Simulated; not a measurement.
Basis-set series for C₂H₆OSn. Total charge 0; spin multiplicity 1. Sn takes the def2 core potential. The bonds changed during the relaxation, so this is another structure than the one it started from. All single points use the PBE0-D4/def2-TZVP geometry. It is one conformer, not always the lowest.

Cartesian coordinates in Å:
```
O -0.839 -0.833 1.402
C -0.425 -0.679 0.143
C -0.968 0.273 -0.657
Sn 1.111 1.646 -0.272
H -0.198 -1.351 1.898
H 0.329 -1.366 -0.228
H -0.794 0.218 -1.723
H -1.788 0.881 -0.294
H 1.965 0.555 -1.387
H 1.607 0.656 1.118
```

```
functional       basis  functions  energy (Eh)  HOMO (eV)  LUMO (eV)
   PBE0-D4    def2-SVP         98   -369.00170      -5.81      -1.16
   PBE0-D4  def2-QZVPP        433   -369.20033      -5.92      -1.31
   ωB97M-V    def2-SVP         98   -369.03956      -7.75       0.72
   ωB97M-V  def2-QZVPP        433   -369.24759      -7.91       0.39
```

Task: Give the rows for def2-TZVPP. (Best estimate.)

Result: The calculation gave: 
```tsv
functional	basis	functions	energy (Eh)	HOMO (eV)	LUMO (eV)
PBE0-D4	def2-TZVPP	227	-369.18998	-5.90	-1.28
ωB97M-V	def2-TZVPP	227	-369.23734	-7.89	0.49
```

Positive LUMOs are unbound and depend on the basis.

Computed with an electronic-structure code.

Wall times of runs on this molecule (10 atoms): PBE0-D4/def2-SVP single point, 1.1 s; B97M-V/def2-TZVPP single point, 7.5 s; wB97M-V/def2-TZVPP single point, 11 s; PBE0-D4/def2-TZVP vibrational analysis, 2.7 min. They ran on 4 threads of Intel Xeon Platinum 8488C. The hosts were shared, so the times are rough. The program was a development build.
